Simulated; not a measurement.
Bh V, configuration [Rn] 5f14 6d3.

Calculated with a radial shooting solver on a logarithmic mesh with Libxc functionals: scalar-relativistic Kohn-Sham, PBE, spin-unpolarised, spherical densities, point nucleus.

Energy parts (eV):
| part | energy |
|---|---|
| total | -1131063.46 |
| kinetic | 1459950.11 |
| electron-nucleus | -2977998.44 |
| Hartree | 403995.07 |
| exchange-correlation | -17010.20 |

Orbitals (lengths in bohr, moments of r in powers of bohr; <r^-3> diverges for s and p1/2; r(90%) holds 90 % of the orbital's charge):
orbital  occ.  eigenvalue (eV)   <1/r>  <r^-3>  r(90%)
1s          2        -170837.4   169.8       -  0.0201
2s          2        -34047.84   39.96       -  0.0704
2p          6        -26248.07   29.46   93470  0.0725
3s          2        -9028.176   14.35       -   0.171
3p          6        -6935.812   11.50   24120   0.187
3d         10        -5569.255   10.43    2256   0.177
4s          2        -2535.761   6.273       -   0.355
4p          6        -1858.908   5.191    6853   0.397
4d         10        -1338.195   4.661   600.3   0.419
4f         14        -836.2507   4.313   140.3   0.415
5s          2        -653.7269   2.942       -   0.697
5p          6        -432.4490   2.433    1877   0.807
5d         10        -247.5779   2.063   142.0   0.938
5f         14         -78.1008   1.579   21.63    1.27
6s          2        -140.1555   1.292       -    1.48
6p          6         -84.8746  0.9947   333.8    1.87
6d          3         -42.2130  0.6958   15.26    2.67

The highest occupied level is 6d at -42.213 eV. The density falls to 0.001 e/bohr^3 at r = 3.41 bohr. For comparison, the ionisation energy in NIST's Atomic Spectra Database is 49.0 eV (semi-empirical). In exact Kohn-Sham theory the highest level is minus the ionisation energy, but local and semilocal functionals leave it too shallow, through self-interaction and a potential that decays too fast; potentials with the right tail come closer.

Beside tabulated values, note that spin-unpolarised runs miss the spin-polarisation part of the exchange energy of open shells, and scalar-relativistic runs lack spin-orbit coupling.

The calculation behind this needed 0.24 s on one thread (processor not recorded).
